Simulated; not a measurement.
Harmonic frequencies (cm⁻¹) at PBE0-D4/def2-TZVP from the program: 34, 60, 103, 159, 179, 217, 364, 377, 471, 539, 577, 605, 657, 668, 696, 710, 878, 888, 932, 1052, 1096, 1271, 1418, 1454, 1454, 1918, 2169, 2180, 3050, 3120, 3134, 3138, 3203.

Each molecule was computed in one conformer, which needn't be the lowest.

**Question.** Which molecule is it?
A. `N[SiH]([AsH2])C=O`
B. `C[SiH2]C(C)=S`
C. `C[SiH2][AlH][CH2]Cl`
D. `BC[SiH2]CF`

**Answer.** C.

Wall times of runs on species here: PBE0-D4/def2-TZVP vibrational analysis (4 runs), 2.5 to 3.8 min each. They ran on 4 threads of Arm Neoverse V2 (where recorded). Some shared hosts; development build.
